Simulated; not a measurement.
Np47+, 46 electrons, occupied as [Kr] 4d10.

Calculated with a radial shooting solver on a logarithmic mesh with Libxc functionals: scalar-relativistic Kohn-Sham, PBE, spin-unpolarised, spherical densities, point nucleus.

Energy parts (eV):
total: -743297.20
kinetic: 886585.17
electron-nucleus: -1783200.68
Hartree: 163945.38
exchange-correlation: -10627.08

Orbitals (lengths in bohr, moments of r in powers of bohr; r(max) is where P^2 peaks; r(90%) holds 90 % of the orbital's charge):
[
 {"orbital": "1s", "occ.": "2", "eigenvalue (eV)": "-121416.3", "<r^2>": "0.0002532", "r(max)": "0.007952", "r(90%)": "0.0249"},
 {"orbital": "2s", "occ.": "2", "eigenvalue (eV)": "-24574.47", "<r^2>": "0.003781", "r(max)": "0.04745", "r(90%)": "0.0881"},
 {"orbital": "2p", "occ.": "6", "eigenvalue (eV)": "-20699.70", "<r^2>": "0.003406", "r(max)": "0.04071", "r(90%)": "0.0862"},
 {"orbital": "3s", "occ.": "2", "eigenvalue (eV)": "-7835.764", "<r^2>": "0.02390", "r(max)": "0.1341", "r(90%)": "0.212"},
 {"orbital": "3p", "occ.": "6", "eigenvalue (eV)": "-6758.541", "<r^2>": "0.02562", "r(max)": "0.1371", "r(90%)": "0.222"},
 {"orbital": "3d", "occ.": "10", "eigenvalue (eV)": "-5857.754", "<r^2>": "0.02125", "r(max)": "0.1121", "r(90%)": "0.208"},
 {"orbital": "4s", "occ.": "2", "eigenvalue (eV)": "-3405.098", "<r^2>": "0.09884", "r(max)": "0.2892", "r(90%)": "0.420"},
 {"orbital": "4p", "occ.": "6", "eigenvalue (eV)": "-3022.257", "<r^2>": "0.1109", "r(max)": "0.3057", "r(90%)": "0.447"},
 {"orbital": "4d", "occ.": "10", "eigenvalue (eV)": "-2667.761", "<r^2>": "0.1124", "r(max)": "0.3020", "r(90%)": "0.457"},
 {"orbital": "5s", "occ.": "0", "eigenvalue (eV)": "-1877.911", "<r^2>": "0.3035", "r(max)": "0.5316", "r(90%)": "0.723"},
 {"orbital": "5p", "occ.": "0", "eigenvalue (eV)": "-1712.187", "<r^2>": "0.3408", "r(max)": "0.5651", "r(90%)": "0.768"}
]

The highest occupied level is 4d at -2667.8 eV. Summed over all electrons, <r^2> = 2.429 bohr^2, which gives a Langevin (diamagnetic) susceptibility term of -1.92 x 10^-6 cm^3/mol.

Cost: the calculation behind this needed 0.12 s (wall time) on one thread (processor not recorded).
